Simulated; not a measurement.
The numbers below are computed, except where a source is named.
Effect of the nuclear size on neutral francium, [Rn] 7s1. Level of theory: Dirac Kohn-Sham, LDA (Slater exchange, Perdew-Wang correlation), spin-unpolarised, spherical densities, finite nucleus; Fermi nuclear charge, rms radius 5.6951 fm (a radial shooting solver on a logarithmic mesh with Libxc functionals). The rms radius is varied about that value; shifts are against it.

rms radius (fm)  total energy shift (eV)  density at nucleus (e/bohr^3)  1s1/2 shift (meV)  2s1/2 shift (meV)  5p1/2 shift (meV)  6s1/2 shift (meV)  6p1/2 shift (meV)  7s1/2 shift (meV)  7p1/2 (empty) shift (meV)
5.0572                             -46.7                      4.317e+06             -18300              -2930              0.159              -6.25              0.648             -0.324                      0.217
5.5015                             -14.5                       4.14e+06              -5680               -908              0.048              -1.94              0.201             -0.100                      0.067
5.6951                                 0                      4.069e+06              0.000              0.000              0.000              0.000              0.000              0.000                      0.000
5.9457                              19.1                      3.983e+06               7500               1200             -0.061               2.55             -0.265              0.132                     -0.089
6.6405                              74.1                       3.77e+06              29100               4650             -0.228               9.92              -1.03              0.514                     -0.345

Slopes of the eigenvalues against <r^2> in GHz/fm^2, as finite differences over the two radii next to the reference (eigenvalue slopes, not the field-shift constants of lines): 1s1/2 627000, 2s1/2 100000, 5p1/2 -5.20, 6s1/2 213, 6p1/2 -22.1, 7s1/2 11.1, 7p1/2 (empty) -7.43.

Timing: 5 timed runs behind this took 0.28 to 0.31 s of wall time each (median 0.29 s), on one thread (processor not recorded).
